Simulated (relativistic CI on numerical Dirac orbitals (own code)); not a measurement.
**Slater and spin-orbit integrals, Rn XXVIII**

Computed by Dirac-Coulomb-Breit CI, orbitals from a KLI potential per configuration, model QED (radiative potential, 1s self-energy scaled to tabulated hydrogen-like ionisation energies), unscaled Slater integrals (own radial code, finite nucleus).

Slater integrals F^k, G^k are unscaled and averaged over j, outside the closed core [Ar] 3d10; ζ comes from projecting the Hamiltonian with its Breit term on Σ l·s of the shell.

- 4s²4p⁶4d¹⁰4f¹³: ζ(4f) = 16649 cm⁻¹; <r>(4f) = 0.3817, <r^2>(4f) = 0.1689 (bohr units).
- 4s²4p⁶4d¹⁰4f¹²5s: F^2(4f,4f) = 273000, F^4(4f,4f) = 176830, F^6(4f,4f) = 128940, ζ(4f) = 17000, G^3(4f,5s) = 40764 cm⁻¹; <r>(4f) = 0.3786, <r^2>(4f) = 0.166, <r>(5s) = 0.6805, <r^2>(5s) = 0.5158 (bohr units).
- 4s²4p⁶4d¹⁰4f¹¹5s²: F^2(4f,4f) = 275810, F^4(4f,4f) = 178780, F^6(4f,4f) = 130400, ζ(4f) = 17355 cm⁻¹; <r>(4f) = 0.3754, <r^2>(4f) = 0.1631 (bohr units).

Averages of the first 10 configurations, taken without configuration mixing, which lowers the lowest level and can move excited configurations by several eV; other configurations of the list can lie among them:

```json
{"Configuration": "4s²4p⁶4d¹⁰4f¹³", "Parity": "odd", "States": "14", "Average energy above the lowest level (eV)": "3.2"}
{"Configuration": "4s²4p⁶4d¹⁰4f¹²5s", "Parity": "even", "States": "182", "Average energy above the lowest level (eV)": "107.0"}
{"Configuration": "4s²4p⁶4d¹⁰4f¹¹5s²", "Parity": "odd", "States": "364", "Average energy above the lowest level (eV)": "221.7"}
{"Configuration": "4s²4p⁶4d⁹4f¹⁴", "Parity": "even", "States": "10", "Average energy above the lowest level (eV)": "323.9"}
{"Configuration": "4s²4p⁶4d¹⁰4f¹²5p", "Parity": "odd", "States": "546", "Average energy above the lowest level (eV)": "197.0"}
{"Configuration": "4s²4p⁶4d¹⁰4f¹¹5s5p", "Parity": "even", "States": "4368", "Average energy above the lowest level (eV)": "308.5"}
{"Configuration": "4s²4p⁶4d¹⁰4f¹¹5p²", "Parity": "odd", "States": "5460", "Average energy above the lowest level (eV)": "401.7"}
{"Configuration": "4s²4p⁶4d¹⁰4f¹¹5s5d", "Parity": "odd", "States": "7280", "Average energy above the lowest level (eV)": "423.7"}
{"Configuration": "4s²4p⁶4d¹⁰4f¹²5d", "Parity": "even", "States": "910", "Average energy above the lowest level (eV)": "309.3"}
{"Configuration": "4s²4p⁵4d¹⁰4f¹⁴", "Parity": "odd", "States": "6", "Average energy above the lowest level (eV)": "627.5"}
```

The calculation behind this needed 2.3 s of wall time on one thread (processor not recorded).
